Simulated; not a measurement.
Reaction (cleavage of the Si–Al bond): `[SiH3][CH2][AlH][SiH2]Cl` + `F[Si](S)(Cl)Cl` → `F[Si](Cl)(Cl)S[SiH2]Cl` + `[AlH2][CH2][SiH3]`

Computed with an electronic-structure code on PBE0-D4/def2-TZVP structures; ΔE is electronic, products minus reactants. CCSD(T)/CBS adds triple-zeta CCSD(T) − MP2 to the extrapolated MP2 energy (def2 sets, frozen cores). This one scheme is used for every species. DFT in def2-TZVPP. B3LYP here is the variant with VWN-RPA as its local correlation; programs differ in this. Each species was taken in one conformer, which may not be the lowest. Close contacts that the SMILES don't draw, and that count in the energies: Cl···Al 2.50 Å in `[SiH3][CH2][AlH][SiH2]Cl`.

`[SiH3][CH2][AlH][SiH2]Cl`:

Z-matrix (Å, degrees):
```
Si
C 1 1.863
H 1 1.488 2 110.7
H 1 1.490 2 112.2 3 120.5
H 1 1.490 2 110.4 3 -119.6
Al 2 1.951 1 116.1 3 67.3
H 2 1.098 1 108.0 3 -172.7
H 2 1.096 1 109.4 3 -56.7
Cl 6 2.504 2 109.7 1 -14.5
Si 6 2.404 2 118.5 1 43.6
H 6 1.582 2 125.1 1 -140.1
H 10 1.487 6 125.8 2 176.3
H 10 1.487 6 126.8 2 -5.0
```

`F[Si](S)(Cl)Cl`:

Z-matrix (Å, degrees):
```
Si
S 1 2.099
Cl 1 2.021 2 107.3
F 1 1.581 2 111.6 3 -118.5
Cl 1 2.027 2 112.9 3 122.3
H 2 1.346 1 92.8 3 -175.8
```

`F[Si](Cl)(Cl)S[SiH2]Cl`:

Z-matrix (Å, degrees):
```
Si
Cl 1 2.020
Cl 1 2.025 2 110.5
F 1 1.582 2 108.0 3 116.0
S 1 2.101 2 107.8 3 -124.1
Si 5 2.143 1 99.2 2 173.7
Cl 6 2.043 5 111.5 1 -93.3
H 6 1.477 5 110.1 1 27.4
H 6 1.476 5 105.5 1 149.4
```

`[AlH2][CH2][SiH3]`:

```xyz
10

Al    0.573    1.654   -0.399
C    -0.432    0.006   -0.663
Si   -0.181   -1.254    0.690
H    -0.077    2.855    0.411
H     2.044    1.785   -0.981
H    -1.503    0.231   -0.713
H    -0.134   -0.459   -1.610
H    -0.591   -0.689    2.007
H     1.259   -1.625    0.793
H    -0.959   -2.503    0.466
```

```csv
level,ΔE (kJ/mol),difference from CCSD(T)/CBS
PBE-D4,-47.5,16.5
r2SCAN-D4,-57.8,6.2
PBE0-D4,-54.3,9.7
B3LYP-D4,-64.0,0.0
ωB97M-V,-61.8,2.2
B2PLYP,-65.5,-1.5
PBE,-45.7,18.3
r2SCAN,-57.4,6.6
B3LYP,-61.0,3.0
MP2/def2-TZVPP,-71.4,-7.4
SCS-MP2/def2-TZVPP,-71.4,-7.4
CCSD/def2-TZVPP,-62.1,1.9
CCSD(T)/def2-TZVPP,-59.7,4.3
MP2/def2-QZVPP,-74.1,-10.1
SCS-MP2/def2-QZVPP,-74.4,-10.4
MP2/CBS(def2),-75.6,-11.6
CCSD(T)/CBS,-64.0,0
```

Largest T1 diagnostic among the species: 0.011.

From PBE to PBE0 (25 % exact exchange), in def2-TZVPP and without D4, ΔE moves by −7.0 kJ/mol. In def2-TZVPP, CCSD(T) changes the Hartree–Fock value by +23.6 kJ/mol (the triples alone add +2.4 kJ/mol) and MP2 changes it by +11.9 kJ/mol.

CCSD(T)/CBS has its own doubt, a few kJ/mol and more with outer-core shells, so smaller differences from it don't rank the levels.

Wall-clock times of runs on species here (6 to 13 atoms): PBE-D4/def2-TZVPP single point (4 runs), 1.6 to 9 s each on 2 to 4 threads, plus one NVIDIA H100 GPU for one of the runs; B3LYP-D4/def2-TZVPP single point (4 runs), 2.6 to 11 s each on 2 to 4 threads, plus one NVIDIA H100 GPU for one of the runs; wB97M-V/def2-TZVPP single point (4 runs), 6 to 24 s each on 2 to 4 threads, plus one NVIDIA H100 GPU for one of the runs; PBE0-D4/def2-TZVP relaxation (4 runs), 10 s to 1.9 min each on 2 to 4 threads, plus one NVIDIA H100 GPU for one of the runs. They ran on various AMD EPYC, Arm Neoverse and Intel Xeon processors (where recorded). Some hosts and some GPUs were shared, so the times are rough. The program was a development build.
